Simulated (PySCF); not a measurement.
C4H7FNSi (doublet state).
Z-matrix (Å and degrees, GFN2-xTB geometry), rows numbered from 1:
```
N 
Si  1  1.7251
C   2  1.8615  1  121.28
C   3  1.4773  2  110.79  1  -122.72
F   4  1.3981  3  112.34  2   134.50
C   4  1.5048  3  109.67  2    10.72
C   6  1.3256  4  117.43  3    -8.11
H   1  1.0080  2  119.27  3    52.13
H   1  1.0062  2  119.09  3   -87.53
H   2  1.4637  1  105.49  3   131.47
H   3  1.0765  2  131.25  1    48.75
H   4  1.1073  3  110.71  2  -110.14
H   6  1.0808  4  117.00  3   172.21
H   7  1.0774  2  126.72  1   -52.63
```

The hyperfine couplings belong to this conformer and change with its torsions.

The species is `N[Si@@H]1[CH][C@H](F)C=C1` [radical].

Computed, not measured: PySCF 2.14.0, UKS B3LYP, pcH-1 on C F H N Si, non-relativistic, mean-field spin-orbit, GIAO. Geometry: GFN2-xTB, one conformer, isolated molecule. The geometry wasn't refined by DFT: couplings that depend on bond lengths, twists or pyramidal angles can differ widely from those at the functional's own minimum. Stability of the SCF solution: not tested.

(1) Break the g tensor into its mass correction, gauge correction and orbital-Zeeman/spin–orbit terms.

(2) What are the electron Larmor frequencies g μB B/h along the three axes at 330 mT?

(3) Average each term over the three axes. Which is largest in size?

(4) In a frozen sample, at which fields do the three g values resonate at 9.5, 34, 94 and 263 GHz (hyperfine left aside), and which band first spreads them over more than twice a line width of 0.3 mT?

## Answers

(1) 
```tsv
Δg (ppm)	1	2	3
relativistic mass correction	-139	-139	-139
gauge correction	29	15	31
orbital Zeeman/spin–orbit	-116	381	498
total	-226	257	390
```

So g = 2.00209, 2.00258, 2.00271 and g_iso = 2.00246; the tensor is rhombic: the two nearest values differ by 22 % of g3 − g1. 

(2) 9.2472, 9.2494, 9.2500 GHz for g1, g2 and g3, a range of 2.8 MHz.

(3) The orbital-Zeeman/spin–orbit term 254, the mass correction -139 and the gauge correction 25 ppm, for a total of 140 ppm. The orbital-Zeeman/spin–orbit term is the largest in size. The mass correction is the same along every axis, so the anisotropy comes from the other two: their spans along these axes are 16 (gauge) and 614 ppm (orbital Zeeman/spin–orbit).

(4) 
```json
{"band": "X", "GHz": "9.5", "B(g3) mT": "338.92", "B(g2) mT": "338.94", "B(g1) mT": "339.02", "spread mT": "0.10"}
{"band": "Q", "GHz": "34.0", "B(g3) mT": "1212.97", "B(g2) mT": "1213.05", "B(g1) mT": "1213.34", "spread mT": "0.37"}
{"band": "W", "GHz": "94.0", "B(g3) mT": "3353.50", "B(g2) mT": "3353.72", "B(g1) mT": "3354.53", "spread mT": "1.03"}
{"band": "J", "GHz": "263.0", "B(g3) mT": "9382.67", "B(g2) mT": "9383.29", "B(g1) mT": "9385.55", "spread mT": "2.89"}
```

The spread grows in proportion to the frequency. W band is the first where it exceeds 0.6 mT.

The largest Mulliken spin populations are on C3 (+0.99) and C4 (-0.06). C3 is the only atom above +0.15. The angles at C3 add up to 359.5°, so it is planar; its axial dipolar tensor and the negative coupling of its proton fit spin in a p orbital normal to that plane.

The HOMO–LUMO gaps are 5.61 eV among the α and 4.57 eV among the β orbitals.

Timing: the PySCF run behind this (14 atoms in its input) took 33 s of wall time on one thread of AMD EPYC 9B45, with a peak memory of 0.93 GiB. The host was shared with other jobs.
